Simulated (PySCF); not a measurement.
## The 19-electron isoelectronic series, spin-free X2C

Calculated with PySCF 2.14 from differences of total energies of unrestricted determinants, without spin-orbit coupling. Each ion has its own even-tempered basis scaled to its charge (24s16p6d6f for the first); frozen: [Ne]. Ionisation energies in eV.

| ion | configuration | UHF | LDA | PBE | PBE0 | r2SCAN | MP2 (outer shells) | NIST (with spin-orbit, Breit and QED) |
| --- | --- | --- | --- | --- | --- | --- | --- | --- |
| Ca⁺ | [Ar] 4s1 (2S) | 11.357 | 12.164 | 12.037 | 11.921 | 11.719 | 11.840 | 11.872 |
| Zr²¹⁺ | [Ar] 3d1 (2D) | 920.34 | 921.70 | 922.05 | 921.98 | 922.39 | 920.48 | 922 ± 4 (t) |
| Pd²⁷⁺ | [Ar] 3d1 (2D) | 1434.0 | 1435.3 | 1435.8 | 1435.7 | 1436.2 | 1434.0 | 1438 ± 4 (t) |
| Te³³⁺ | [Ar] 3d1 (2D) | 2057.9 | 2059.0 | 2059.7 | 2059.6 | 2060.2 | 2057.8 | 2066 ± 5 (t) |
| Ce³⁹⁺ | [Ar] 3d1 (2D) | 2792.5 | 2793.4 | 2794.3 | 2794.2 | 2794.9 | 2792.2 | 2806 ± 4 (t) |
| Gd⁴⁵⁺ | [Ar] 3d1 (2D) | 3638.3 | 3639.0 | 3640.2 | 3640.1 | 3640.9 | 3638.0 | 3660 ± 4 (t) |
| Yb⁵¹⁺ | [Ar] 3d1 (2D) | 4596.2 | 4596.7 | 4598.2 | 4598.1 | 4599.0 | 4595.9 | 4630 ± 4 (t) |
| Os⁵⁷⁺ | [Ar] 3d1 (2D) | 5667.2 | 5667.4 | 5669.2 | 5669.1 | 5670.1 | 5666.8 | 5717 ± 6 (t) |
| Pb⁶³⁺ | [Ar] 3d1 (2D) | 6852.2 | 6852.1 | 6854.2 | 6854.1 | 6855.1 | 6851.8 | 6924 ± 19 (t) |
| Ra⁶⁹⁺ | [Ar] 3d1 (2D) | 8152.4 | 8152.2 | 8154.5 | 8154.4 | 8155.6 | 8152.1 | 8250 ± 50 (t) |
| Pu⁷⁵⁺ | [Ar] 3d1 (2D) | 9569.2 | 9568.6 | 9571.3 | 9571.2 | 9572.4 | 9569.0 | 9700 ± 100 (t) |
| Fm⁸¹⁺ | [Ar] 3d1 (2D) | 11103.8 | 11103.0 | 11106.0 | 11105.9 | 11107.1 | 11103.7 | 11280 ± 160 (t) |
| Sg⁸⁷⁺ | [Ar] 3d1 (2D) | 12758.1 | 12756.9 | 12760.3 | 12760.2 | 12761.5 | 12758.1 | 12990 ± 250 (t) |

Each ion has its own basis, so a series isn't perfectly smooth.

NIST values marked (s) are semi-empirical, (t) theoretical. Open shells are high-spin determinants of the terms that Hund's rules give.

Spin-orbit coupling of the open shells is absent from the calculated values and included in NIST's; it grows fast with Z.
